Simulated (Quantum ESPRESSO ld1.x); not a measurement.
Results of a calculation; reference values are marked as such.
Ra+, configuration [Rn] 7s1.

Level of theory: Dirac Kohn-Sham, Engel-Vosko exchange with Perdew-Wang LDA correlation, spin-unpolarised, spherical densities, point nucleus (ld1.x of Quantum ESPRESSO 7.5).

Energy parts (eV):
| part | energy |
|---|---|
| total | -681750 |
| kinetic | 817867 |
| electron-nucleus | -1744176 |
| Hartree | 256678 |
| exchange-correlation | -12119 |

Orbitals (lengths in bohr, moments of r in powers of bohr; r(max) is where P^2 peaks; r(90%) holds 90 % of the orbital's charge):
1s1/2: occ. 2; eigenvalue (eV) -104035; r(90%) 0.0268; r(max) 0.008765; <r^4> 2.467e-07
2s1/2: occ. 2; eigenvalue (eV) -19104.7; r(90%) 0.0953; r(max) 0.05184; <r^4> 0.00003425
2p1/2: occ. 2; eigenvalue (eV) -18383.1; r(90%) 0.0829; r(max) 0.03744; <r^4> 0.00001989
2p3/2: occ. 4; eigenvalue (eV) -15308.5; r(90%) 0.0957; r(max) 0.04587; <r^4> 0.00003511
3s1/2: occ. 2; eigenvalue (eV) -4742.71; r(90%) 0.232; r(max) 0.1461; <r^4> 0.001223
3p1/2: occ. 2; eigenvalue (eV) -4417.79; r(90%) 0.224; r(max) 0.1357; <r^4> 0.001048
3p3/2: occ. 4; eigenvalue (eV) -3717.73; r(90%) 0.248; r(max) 0.1525; <r^4> 0.001589
3d3/2: occ. 4; eigenvalue (eV) -3200.13; r(90%) 0.223; r(max) 0.1178; <r^4> 0.001019
3d5/2: occ. 6; eigenvalue (eV) -3055.02; r(90%) 0.229; r(max) 0.1223; <r^4> 0.001150
4s1/2: occ. 2; eigenvalue (eV) -1168.19; r(90%) 0.492; r(max) 0.3264; <r^4> 0.02553
4p1/2: occ. 2; eigenvalue (eV) -1024.27; r(90%) 0.497; r(max) 0.3230; <r^4> 0.02639
4p3/2: occ. 4; eigenvalue (eV) -846.152; r(90%) 0.547; r(max) 0.3561; <r^4> 0.03876
4d3/2: occ. 4; eigenvalue (eV) -615.952; r(90%) 0.561; r(max) 0.3450; <r^4> 0.04211
4d5/2: occ. 6; eigenvalue (eV) -582.864; r(90%) 0.576; r(max) 0.3548; <r^4> 0.04698
4f5/2: occ. 6; eigenvalue (eV) -281.620; r(90%) 0.602; r(max) 0.3061; <r^4> 0.05614
4f7/2: occ. 8; eigenvalue (eV) -273.390; r(90%) 0.610; r(max) 0.3105; <r^4> 0.05932
5s1/2: occ. 2; eigenvalue (eV) -247.131; r(90%) 1.04; r(max) 0.6904; <r^4> 0.5084
5p1/2: occ. 2; eigenvalue (eV) -193.858; r(90%) 1.10; r(max) 0.7152; <r^4> 0.6345
5p3/2: occ. 4; eigenvalue (eV) -155.010; r(90%) 1.21; r(max) 0.7873; <r^4> 0.9467
5d3/2: occ. 4; eigenvalue (eV) -77.9849; r(90%) 1.43; r(max) 0.8676; <r^4> 1.839
5d5/2: occ. 6; eigenvalue (eV) -72.4506; r(90%) 1.48; r(max) 0.8923; <r^4> 2.088
6s1/2: occ. 2; eigenvalue (eV) -40.3278; r(90%) 2.39; r(max) 1.525; <r^4> 14.37
6p1/2: occ. 2; eigenvalue (eV) -26.3020; r(90%) 2.76; r(max) 1.695; <r^4> 25.41
6p3/2: occ. 4; eigenvalue (eV) -20.6880; r(90%) 3.13; r(max) 1.894; <r^4> 41.75
7s1/2: occ. 1; eigenvalue (eV) -7.7953; r(90%) 6.46; r(max) 3.889; <r^4> 731.5
6d3/2: occ. 0; eigenvalue (eV) -6.3480; r(90%) 5.62; r(max) 2.770; <r^4> 419.5
6d5/2: occ. 0; eigenvalue (eV) -6.0314; r(90%) 5.91; r(max) 2.912; <r^4> 503.5
7p1/2: occ. 0; eigenvalue (eV) -5.4369; r(90%) 8.03; r(max) 4.842; <r^4> 1728
7p3/2: occ. 0; eigenvalue (eV) -4.9037; r(90%) 8.67; r(max) 5.512; <r^4> 2407

The highest occupied level is 7s1/2 at -7.795 eV. Summed over all electrons, <r^2> = 80.66 bohr^2, which gives a Langevin (diamagnetic) susceptibility term of -63.9 x 10^-6 cm^3/mol. The density falls to 0.001 e/bohr^3 at r = 4.78 bohr. For comparison, the ionisation energy in NIST's Atomic Spectra Database is 10.147 eV (measured). In exact Kohn-Sham theory the highest level is minus the ionisation energy, but local and semilocal functionals leave it too shallow, through self-interaction and a potential that decays too fast; potentials with the right tail come closer.

Beside tabulated values, note that spin-unpolarised runs miss the spin-polarisation part of the exchange energy of open shells.

The calculation behind this needed 2 s of wall time on one thread (processor not recorded).
